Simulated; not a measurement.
`[SiH3][Sn]([SiH3])([SiH3])[Cl]`. Total charge 0; spin multiplicity 1. Sn takes the def2 core potential.

```tsv
atom	x (Å)	y (Å)	z (Å)
Si1	0.5925	2.4291	-0.1115
Sn2	-0.2268	0.0416	0.3614
Si3	-1.9345	-0.8581	-1.3326
Si4	1.6236	-1.6217	0.9977
Cl5	-1.4835	0.2685	2.3558
H6	-0.5754	3.3292	-0.2885
H7	1.4070	2.4297	-1.3565
H8	1.4273	2.9024	1.0217
H9	-2.4657	-2.1615	-0.8592
H10	-3.0459	0.1151	-1.4836
H11	-1.2650	-1.0481	-2.6476
H12	2.4872	-1.8699	-0.1881
H13	1.0112	-2.9016	1.4358
H14	2.4478	-1.0547	2.0952
```

Q: What are the harmonic wavenumbers in cm⁻¹ at PBE0-D4/def2-TZVP (finite differences of forces, unscaled)? (Best estimate.)

A: the program gave: 62, 62, 66, 67, 72, 73, 85, 85, 273, 316, 316, 348, 435, 463, 463, 497, 506, 506, 830, 830, 873, 931, 934, 934, 935, 935, 938, 2213, 2213, 2217, 2233, 2233, 2235, 2241, 2243, 2243.

Q: Is this a minimum?

A: Yes, all 36 modes are real.

Q: Give the ideal-gas thermochemistry at 298.15 K and 1 bar (rigid rotor, harmonic oscillator; point group C3v, symmetry number 3).

A: Zero-point energy 196.8 kJ/mol; H(298) − E = 232.7 kJ/mol; entropy 480.3 J/(mol·K), of which translation 177.6, rotation 118.5, vibration 184.2; G(298) − E = 89.5 kJ/mol. Modes under 100 cm⁻¹ are hindered rotations or soft bends, so the harmonic entropy is rough.

Wall-clock times of runs on this molecule (14 atoms): PBE0-D4/def2-TZVP relaxation, 43 s; PBE0-D4/def2-TZVP vibrational analysis, 7.7 min. They ran on 4 threads of Intel Xeon Platinum 8259CL. The hosts were shared, so the times are rough. The program was a development build.
